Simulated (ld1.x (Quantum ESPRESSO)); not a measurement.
**mendelevium (Md) ultrasoft: all-electron and pseudo phase curves**

- Element: mendelevium
- Generator: ld1.x (Quantum ESPRESSO) 7.5
- Type: ultrasoft
- Functional: PBE
- Relativity: fully relativistic
- Frozen core: [Xe] 4f14 5d10
- Valence charge: 23
- Reference configuration: 5f12 6s2 6p6 6d0 7s0 7p0 (charge +3)
- Partial waves: 6s (bound): rcut 1.55, rcutus 1.65 bohr; 7s (bound, empty): rcut 1.55, rcutus 1.65 bohr; 6p (bound): rcut 1.95, rcutus 2.20 bohr; 7p (bound, empty): rcut 1.95, rcutus 2.20 bohr; 6d (bound, empty): rcut 2.95, rcutus 3.90 bohr; 6d channel at -1.2 Ry: rcut 2.95, rcutus 3.90 bohr; 5f (bound): rcut 1.00, rcutus 1.10 bohr; 5f channel at -0.55 Ry: rcut 1.00, rcutus 1.10 bohr
- Local potential: all-electron potential smoothed inside 3.45 bohr (lloc = -1)
- Core correction: none
- Augmentation charge: PSQ, inside the norm-conserving radii

Open shells are filled in proportion to 2j + 1 (rel_dist='average').

The phase is arctan(r·u′/u) with u = r·R(r), unwrapped; energies in Ry, scanned from -9 to 5 Ry. A pole is an energy at which the radial function vanishes at the test radius. The pseudo phase is shifted by a multiple of π to meet the all-electron one at the reference energy, and phase errors are pseudo minus all-electron; the curves can meet again beyond the range given. Levels narrower than the energy grid can be missing from the lists of poles. n/a: not evaluated, since a narrow level or a reset projector energy made the automatic matching unsafe.

Task: For each channel, where are the poles, and over which energies does the pseudopotential scatter like the atom?

Result:

```json
{"channel": "s", "radius (bohr)": "4.23", "reference energy (Ry)": "-1.83", "poles, all-electron": "-1.58, 1.62", "poles, pseudo": "-1.58, 1.99", "unbroken range about the reference energy with phases within 0.05 rad": "below -0.5", "phase error 1 Ry above the reference energy (rad)": "+0.011"}
{"channel": "p1/2", "radius (bohr)": "4.23", "reference energy (Ry)": "-1.42", "poles, all-electron": "-0.98, 2.36", "poles, pseudo": "-0.98, 2.75", "unbroken range about the reference energy with phases within 0.05 rad": "below 0.1", "phase error 1 Ry above the reference energy (rad)": "+0.006"}
{"channel": "p3/2", "radius (bohr)": "4.23", "reference energy (Ry)": "-1.22", "poles, all-electron": "-3.64, -0.52, 3.12", "poles, pseudo": "-3.64, -0.51, 3.48", "unbroken range about the reference energy with phases within 0.05 rad": "below 0.8", "phase error 1 Ry above the reference energy (rad)": "+0.002"}
{"channel": "d3/2", "radius (bohr)": "4.23", "reference energy (Ry)": "-1.78", "poles, all-electron": "-1.71, 0.75, 4.68", "poles, pseudo": "-1.71, 1.05", "unbroken range about the reference energy with phases within 0.05 rad": "below -0.6", "phase error 1 Ry above the reference energy (rad)": "+0.006"}
{"channel": "d5/2", "radius (bohr)": "4.23", "reference energy (Ry)": "-1.70", "poles, all-electron": "-1.60, 0.88, 4.87", "poles, pseudo": "-1.60, 1.18", "unbroken range about the reference energy with phases within 0.05 rad": "below -0.5", "phase error 1 Ry above the reference energy (rad)": "+0.007"}
{"channel": "f5/2", "radius (bohr)": "4.23", "reference energy (Ry)": "-2.70", "poles, all-electron": "0.12, 3.02", "poles, pseudo": "0.13, 3.60", "unbroken range about the reference energy with phases within 0.05 rad": "below 1.0", "phase error 1 Ry above the reference energy (rad)": "+0.000"}
{"channel": "f7/2", "radius (bohr)": "4.23", "reference energy (Ry)": "-2.53", "poles, all-electron": "0.15, 3.07", "poles, pseudo": "0.16, 3.66", "unbroken range about the reference energy with phases within 0.05 rad": "n/a", "phase error 1 Ry above the reference energy (rad)": "n/a"}
```

The ghost test of this file was not conclusive. Its overlap operator is not positive definite in a basis up to 400 Ry (lowest eigenvalue d3/2 -0.04, d5/2 -0.04), so the file is unfit for use: the generalised eigenproblem breaks down once the basis is large enough, and its test numbers describe a broken file.

Phases in the f7/2 channel:

| E (Ry) | all-electron | pseudo |
| --- | --- | --- |
| -9.00 | 1.488 | 1.488 |
| -8.76 | 1.487 | 1.487 |
| -8.52 | 1.485 | 1.485 |
| -8.28 | 1.484 | 1.484 |
| -8.04 | 1.482 | 1.482 |
| -7.80 | 1.481 | 1.481 |
| -7.56 | 1.479 | 1.479 |
| -7.32 | 1.478 | 1.478 |
| -7.08 | 1.476 | 1.476 |
| -6.84 | 1.474 | 1.474 |
| -6.60 | 1.472 | 1.472 |
| -6.36 | 1.470 | 1.470 |
| -6.12 | 1.468 | 1.468 |
| -5.88 | 1.465 | 1.465 |
| -5.64 | 1.462 | 1.462 |
| -5.40 | 1.460 | 1.460 |
| -5.16 | 1.456 | 1.456 |
| -4.92 | 1.453 | 1.453 |
| -4.68 | 1.450 | 1.450 |
| -4.44 | 1.445 | 1.445 |
| -4.20 | 1.441 | 1.441 |
| -3.96 | 1.436 | 1.436 |
| -3.72 | 1.430 | 1.430 |
| -3.48 | 1.424 | 1.424 |
| -3.24 | 1.416 | 1.417 |
| -3.00 | 1.408 | 1.408 |
| -2.76 | 1.397 | 1.397 |
| -2.52 | -1.718 | -1.718 |
| -2.28 | -1.769 | -1.769 |
| -2.04 | -1.789 | -1.789 |
| -1.80 | -1.816 | -1.816 |
| -1.56 | -1.854 | -1.854 |
| -1.32 | -1.916 | -1.916 |
| -1.08 | -2.036 | -2.035 |
| -0.84 | -2.362 | -2.361 |
| -0.60 | -3.543 | -3.543 |
| -0.36 | -4.369 | -4.369 |
| -0.12 | -4.597 | -4.596 |
| 0.12 | -4.703 | -4.700 |
| 0.36 | -4.776 | -4.770 |
| 0.60 | -4.844 | -4.833 |
| 0.84 | -4.931 | -4.907 |
| 1.08 | -5.089 | -5.020 |
| 1.32 | -5.577 | -5.274 |
| 1.56 | -6.971 | -6.143 |
| 1.80 | -7.501 | -7.220 |
| 2.04 | -7.661 | -7.537 |
| 2.28 | -7.738 | -7.660 |
| 2.52 | -7.785 | -7.725 |
| 2.76 | -7.819 | -7.768 |
| 3.00 | -7.846 | -7.798 |
| 3.24 | -7.871 | -7.821 |
| 3.48 | -7.894 | -7.841 |
| 3.72 | -7.920 | -7.858 |
| 3.96 | -7.950 | -7.875 |
| 4.20 | -7.990 | -7.890 |
| 4.44 | -8.053 | -7.907 |
| 4.68 | -8.178 | -7.924 |
| 4.92 | -8.567 | -7.944 |

Cost: the calculation behind this took 2.9 s (wall time) on one thread (processor not recorded).
